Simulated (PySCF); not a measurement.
Mean harmonic wavenumber (cm⁻¹) of eight silicon and germanium compounds: PBE-D3(BJ) beside PBE0-D3(BJ), computed with PySCF for isolated molecules in the bases named; differences from unrounded values. The eight are the first of their class met in an unordered collection, after screening for sound electronic states; none was chosen by its value. Each level has its own optimised geometry.

```tsv
molecule	basis	PBE0-D3(BJ)
Cl₃HOSi, SMILES Cl[Si](O)(Cl)Cl	def2-SVP	723
CH7FO2Si2, SMILES [C@@H](O)([SiH2]O)[SiH2]F	def2-SVP	1119
C2H3ClF2Si, SMILES F[SiH](F)/C=C\Cl	def2-SVP	1022
C₃H₉FOSi, SMILES CCOC[SiH2]F	def2-SVP	1337
C2H7BO2Si, SMILES OB(O)/C=C/[SiH3]	def2-SVP	1228
CH7GeNOSi, SMILES [SiH2]1N[CH2][Ge@H]1[OH]	def2-SVP	1206
Si(GeH3)(OH)3 (GeH6O3Si), SMILES [Si](O)([GeH3])(O)O	def2-SVP	1084
[(E)-2-germylethenyl]germane (C₂H₈Ge₂), SMILES [CH](=[CH]\[GeH3])/[GeH3]	def2-SVP	1155
```

**Question.** Estimate the PBE-D3(BJ) values and say how PBE-D3(BJ) differs from PBE0-D3(BJ) over the set. (An estimate is asked for; the answer gives what the named calculation found.)

**Answer.** 
| molecule | PBE-D3(BJ) | difference |
|---|---|---|
| Cl₃HOSi, SMILES Cl[Si](O)(Cl)Cl | 696 | -27 |
| CH7FO2Si2, SMILES [C@@H](O)([SiH2]O)[SiH2]F | 1077 | -42 |
| C2H3ClF2Si, SMILES F[SiH](F)/C=C\Cl | 984 | -37 |
| C₃H₉FOSi, SMILES CCOC[SiH2]F | 1291 | -46 |
| C2H7BO2Si, SMILES OB(O)/C=C/[SiH3] | 1185 | -43 |
| CH7GeNOSi, SMILES [SiH2]1N[CH2][Ge@H]1[OH] | 1159 | -47 |
| Si(GeH3)(OH)3 (GeH6O3Si), SMILES [Si](O)([GeH3])(O)O | 1043 | -41 |
| [(E)-2-germylethenyl]germane (C₂H₈Ge₂), SMILES [CH](=[CH]\[GeH3])/[GeH3] | 1113 | -42 |
PBE-D3(BJ) lies below PBE0-D3(BJ) in 8 and above it in 0 of the eight; the mean signed difference is -41 and the largest -47 cm⁻¹.
